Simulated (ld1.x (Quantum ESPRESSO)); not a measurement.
**PBE RRKJ dataset for Tm (Z = 69), scalar-relativistic all-electron reference.**

Input for ld1.x (Quantum ESPRESSO) 7.5:

```
&input
   title='Tm', zed=69., rel=1, dft='PBE', iswitch=3,
   config='[Xe] 4f13 5d0 6s2 6p0',
   nld=4, rlderiv=2.70, eminld=-15.0, emaxld=5.0, deld=0.04
 /
 &inputp
   pseudotype=2, tm=.false., lloc=-1, rcloc=2.25,
   nlcc=.true., rcore=0.45,
   file_pseudopw='Tm.UPF', file_wfcaegen='ae.wfc', file_wfcncgen='nc.wfc', file_beta='beta', file_chi='chi'
 /
4
5S  1  0   2.00   0.00  1.20  1.20  0.0
5P  2  1   6.00   0.00  2.50  2.50  0.0
4D  3  2  10.00   0.00  0.85  0.85  0.0
4F  4  3  13.00   0.00  0.85  0.85  0.0
 &test
   configts(1)='4d10 4f13 5s2 5p6 5d0 6s2 6p0'
 /
```

Command:

```bash
ld1.x < Tm.in > Tm.out
```

The program printed (shortened: banner, matrices, multipoles, cross overlaps and the repeated all-electron block are left out):

```
[... start of the log left out ...]
     s(3D/3D) =  1.000000  <r> =   0.1999  <r2> =    0.0469  r(max) =   0.1638
     s(5S/5S) =  1.000000  <r> =   1.2303  <r2> =    1.7071  r(max) =   1.0952
     s(5P/5P) =  1.000000  <r> =   1.4735  <r2> =    2.4818  r(max) =   1.2566
     s(4D/4D) =  1.000000  <r> =   0.5716  <r2> =    0.3795  r(max) =   0.4983
     s(4F/4F) =  1.000001  <r> =   0.8112  <r2> =    0.9293  r(max) =   0.4983
     s(5D/5D) =  1.000000  <r> =   3.7898  <r2> =   19.1453  r(max) =   2.1242
     s(6S/6S) =  1.000000  <r> =   3.9716  <r2> =   18.0393  r(max) =   3.3314
     s(6P/6P) =  1.000000  <r> =   5.8760  <r2> =   40.1292  r(max) =   4.6688

     ------------------------ End of All-electron run ------------------------

     --------------------- Generating NC pseudopotential ---------------------

      Generating local potential from pseudized AE potential:
      Matching radius rcloc =   2.2500

      Local pseudo, rcloc= 2.261 Estimated cut-off energy=     4.89 Ry

      Computing core charge for nlcc:

       r > 0.45 : true rho core
       r < 0.45 : rho core = a sin(br)/r    a=  63.27  b=   4.77

      Integrated core pseudo-charge :  13.08
     Message from routine compute phi:
     negative determinant

      ld=  -0.485940 f2ae -3.151348 faenor  0.517291
           0        1270        1269   101.07810101602651

 %%%%%%%%%%%%%%%%%%%%%%%%%%%%%%%%%%%%%%%%%%%%%%%%%%%%%%%%%%%%%%%%%%%%%%%%%%%%%%
     Error in routine compute_chi (1):
     n is too large
 %%%%%%%%%%%%%%%%%%%%%%%%%%%%%%%%%%%%%%%%%%%%%%%%%%%%%%%%%%%%%%%%%%%%%%%%%%%%%%

     stopping ...
```

The run stopped because the Bessel-function wave could not be built (negative determinant in compute_phi), and the routine for χ then failed on it.

The run took about 0.15 s on one core of a shared server CPU.
